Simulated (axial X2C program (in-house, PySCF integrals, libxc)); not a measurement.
NhCl: from the spin-free to the two-component result

All values were computed with an in-house all-electron X2C program for linear molecules (integrals from PySCF). Spin-free means the one-electron spin-free X2C Hamiltonian; two-component (2c) means X2C with spin–orbit coupling and atomic mean-field two-electron Coulomb and Gaunt terms, so the difference of the two also holds small scalar two-electron terms. Basis: Nh dyall-cv3z [14s16p11d8f1g], Cl dyall-av3z [9s8p3d2f] (cores contracted in-house); Gaussian nuclei, density fitting, unrestricted open shells. Masses: Nh 286 u (mass number), Cl 34.969 u.

Spin-free state: M_S = 0, Λ = 0 (closed shell); fragments Nh + Cl.

```csv
level,Re (Å),ωe (cm⁻¹),De (eV),μ (D)
PBE0,2.635,255.1,4.285,-6.10
HF,2.698,235.4,3.075,-7.33
MP2,2.626,261.8,4.428,n/a
CCSD,2.659,250.3,4.207,n/a
CCSD(T),2.651,253.3,n/a,n/a
PBE,2.652,249.0,4.424,-5.80
```

Correlated methods: 20 electrons correlated (number of frozen shells: Nh 6 s, 5 p, 3 d, 2 f; Cl 2 s, 1 p), 248 virtual spin orbitals or spinors in MP2, 110 natural virtuals in coupled cluster.

Dipoles are positive if Cl is the positive end.

Two-component determinant lowest at the distance of the search:

Ω = 0 (closed shell); fragments Nh + Cl.

```tsv
level	Re (Å)	ωe (cm⁻¹)	De (eV)	μ (D)
PBE0	2.561	264.2	2.500	-4.26
HF	2.585	253.9	0.904	-5.12
MP2	2.563	274.9	2.641	n/a
CCSD	2.582	263.7	2.307	n/a
CCSD(T)	2.580	265.7	n/a	n/a
PBE	2.596	250.9	2.810	-4.17
```

Q: From the two tables, how do the constants change at the CCSD(T) level (2c against spin-free)?

A: At the CCSD(T) level Re falls by 0.071 Å and ωe increases by 12.4 cm⁻¹.

One determinant describes the state; a PBE0 search over occupations chose it and may have missed a lower one. Closed shells are restricted here (equal orbitals for both partners); the stretched side of such a curve lies too high. Dissociation energies refer to the lowest single-determinant-based atoms at the same level and basis. De is not given where an atomic determinant may have missed its ground term or J level, or where the truncated virtual space spoils (T). CCSD and (T) use frozen natural virtuals with an MP2 correction for the truncation; (T) itself is uncorrected, so its De runs slightly low. In 2c an atomic determinant is not the ground J level, so De misses part of the atomic spin–orbit lowering. This holds for PBE0, PBE. Without a current term, density functionals place determinants with orbital angular momentum somewhat too high.

Time and hardware: 10 timed runs behind this (inputs of 2 atoms) needed 3.8 s to 4 min of wall time each (median 7.9 s), on one thread of Intel Xeon at 2.3 GHz. The hosts were shared with other jobs.
